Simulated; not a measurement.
A set of 12 reactions (redistribution), with CCSD(T)/CBS values in kJ/mol:

```tsv
reaction	ΔE
`[CH3][GaH][CH2]S` + `B[CH2][Zn][CH3]` → `B[CH2][GaH][CH3]` + `[CH3][Zn][CH2]S`	26.3
`BC([SiH3])BCl` + `F[SiH2][SiH3]` → `[SiH3]BCl` + `BC([SiH3])[SiH2]F`	26.3
`CC[SiH2][TeH]` + `N[SiH2][AlH2]` → `CC[SiH3]` + `N[SiH2][AlH][TeH]`	-62.5
`O[SiH2][SiH](O)[SiH3]` + `CN[SiH2]N` → `N[SiH2]N[SiH2]O` + `C[SiH](O)[SiH3]`	-174.8
`O[SiH2]O[SiH](Cl)Cl` + `[F][GeH2][SiH2]Cl` → `O[SiH2][GeH2][F]` + `Cl[SiH2]O[SiH](Cl)Cl`	12.4
`[F][AlH][SeH]` + `N[SiH2]OCO` → `[OH][Al]([F])[SeH]` + `CO[SiH2]N`	-184.1
`[NH2][Al]([OH])[SiH3]` + `[NH2][GaH][SiH2]O` → `[NH2][Al]([SiH3])[SiH2]O` + `[NH2][GaH][OH]`	94.1
`O[SiH](P)S` + `[CH3][GeH]([SiH3])[Cl]` → `[CH3][GeH]([SiH3])[PH2]` + `O[SiH](S)Cl`	-33.2
`[SiH3][AlH][Br]` + `CCB(O)S` → `[SiH3][AlH][SH]` + `CCB(O)Br`	34.6
`C=C(Cl)BOC` + `[OH][GaH][Cl]` → `BC(=C)Cl` + `C[O][Ga]([OH])[Cl]`	106.8
`BCS[SiH2]F` + `OBOCO` → `OCO[SiH2]F` + `BCSBO`	-14.4
`CO[SiH](O)[GeH2][OH]` + `[F][GeH2][GaH2]` → `[OH][GeH2][GeH2][F]` + `CO[SiH](O)[GaH2]`	21.7
```

Computed with an electronic-structure code on PBE0-D4/def2-TZVP structures; ΔE is electronic, products minus reactants. CBS: MP2 limit from def2 TZ/QZ plus the TZ coupled-cluster correction, frozen cores. This one scheme is used for every species. Functionals use def2-TZVPP. B3LYP here is the variant with VWN-RPA as its local correlation; programs differ in this. def2 core potentials past Kr. For Br, Ga, Ge, Se, Te outer-core shells are correlated without core-valence functions, which leaves a few kJ/mol of doubt a bond. Scalar relativity is left out up to krypton. One conformer a species, not always the lowest. Close contacts that the SMILES don't draw, and that count in the energies: S···Ga 2.67 Å in `[CH3][GaH][CH2]S`; S···B 2.14 Å in `BCSBO`.

Task: Give the mean, mean absolute and largest difference (level minus CCSD(T)/CBS, kJ/mol) for: r2SCAN-D4, B3LYP-D4, ωB97X-V, ωB97M-V, PBE, B3LYP, HF/def2-TZVPP, MP2/def2-TZVPP, CCSD/def2-TZVPP, HF/def2-QZVPP, SCS-MP2/def2-QZVPP, HF/CBS(def2), MP2/CBS(def2), CCSD/CBS(def2). (Best estimate.)

Result: the program gave:
| level | mean | mean absolute | largest |
| --- | --- | --- | --- |
| r2SCAN-D4 | 1.6 | 3.6 | 7.6 |
| B3LYP-D4 | 2.6 | 3.7 | 9.9 |
| ωB97X-V | 2.8 | 4.2 | 10.9 |
| ωB97M-V | 2.0 | 2.8 | 8.9 |
| PBE | 4.2 | 7.4 | 25.5 |
| B3LYP | 3.1 | 5.1 | 12.6 |
| HF/def2-TZVPP | 2.3 | 8.8 | 38.6 |
| MP2/def2-TZVPP | -2.5 | 3.2 | -10.0 |
| CCSD/def2-TZVPP | 0.1 | 2.0 | 5.9 |
| HF/def2-QZVPP | 2.1 | 8.9 | 38.5 |
| SCS-MP2/def2-QZVPP | -1.6 | 2.3 | -6.9 |
| HF/CBS(def2) | 2.0 | 9.0 | 38.4 |
| MP2/CBS(def2) | -2.1 | 3.3 | -10.7 |
| CCSD/CBS(def2) | 0.4 | 1.7 | 7.7 |

The largest T1 diagnostic in the set is 0.014, for `[NH2][GaH][SiH2]O` (customary mark 0.02).

CCSD(T)/CBS is a level of theory with its own doubt, and the functionals carry their triple-zeta basis error, so these figures describe this set and don't rank the functionals.

Wall times of runs on species here (5 to 14 atoms): PBE0-D4/def2-TZVPP single point (48 runs), 1.1 to 9.5 s each on 2 to 4 threads, plus one NVIDIA H100 GPU for 4 of the runs; B3LYP-D4/def2-TZVPP single point (48 runs), 1.6 to 9.5 s each on 2 to 4 threads, plus one NVIDIA H100 GPU for 4 of the runs; B97M-V/def2-TZVPP single point (26 runs), 4.1 to 15 s each on 2 to 4 threads, plus one NVIDIA H100 GPU for one of the runs; CCSD(T)/def2-QZVPP single point (3 runs), 5.5 to 20 s each on one NVIDIA H100 GPU, with 2 threads; PBE0-D4/def2-TZVP relaxation (48 runs), 8.5 s to 2.3 min each on 2 to 4 threads, plus one NVIDIA H100 GPU for 6 of the runs; CCSD(T)/def2-TZVPP single point (46 runs), 2.2 s to 5.7 min each on 2 to 4 threads, plus one NVIDIA H100 GPU for 9 of the runs. They ran on various AMD EPYC, Arm Neoverse and Intel Xeon processors (where recorded). Some hosts and some GPUs were shared with other jobs. The program was a development build.
